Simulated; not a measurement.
Input (B2PLYP/def2-TZVPD):

Input:
```yaml
crystal:
  periodic: [false, false, false]
  atoms:
    - {symbol: Pd, position_ang: [0.00000000, 0.00000000, 0.00000000]}
basis:
  gaussian:
    orbitals: def2-TZVPD
hamiltonian:
  xc: {name: B2PLYP}
total_charge: -1
magnetization: {spin_polarized: true, initial_magnetization: 1}
correlation: {electrons: outside_noble_gas}
scf: {lower_state_search: full}
```

End of the output:

```
Functional definition: B2PLYP
integrals: 0.01 GiB planned
266 factors; integrals over basis functions are off by at most 2.6e-4 eV
mean field: 0.10 GiB planned
mean field evaluation 1: about -3469.3713 eV, gradient 2.8e1 eV
mean field evaluation 2: about -3469.4342 eV, gradient 2.8e1 eV
mean field evaluation 4: about -3471.7125 eV, gradient 8.7e-1 eV
mean field evaluation 8: about -3471.7258 eV, gradient 5.4e-3 eV
mean field evaluation 16: about -3471.7258 eV, gradient 7.0e-6 eV
mean field evaluation 32: about -3469.3713 eV, gradient 2.8e1 eV
mean field evaluation 64: about -3471.7317 eV, gradient 1.2e-2 eV
mean field evaluation 96: about -3471.7317 eV, gradient 2.4e-3 eV
mean field evaluation 128: about -3454.9448 eV, gradient 1.2e1 eV
mean field evaluation 160: about -3469.9712 eV, gradient 8.6e-4 eV
mean field evaluation 192: about -3471.7258 eV, gradient 5.5e-2 eV
mean field evaluation 224: about -3471.5031 eV, gradient 6.9e-6 eV
mean field evaluation 256: about -3471.7258 eV, gradient 1.3e-4 eV
mean field -3471.73169015 eV, -127.5837863886 hartree, gradient 5.8e-6 eV, S^2 0.752077; 16 other end points of the search recorded, 0 dependent functions left out
4 core orbitals not correlated
reference -3471.73177214 eV, -127.5837894019 hartree; 6, 5 occupied and 30, 31 virtual orbitals, 266 factors
second order -8.63445248 eV of doubles, -0.00000000 eV of singles
Total energy: -3474.06307431 eV, -127.6694631765 hartree
```
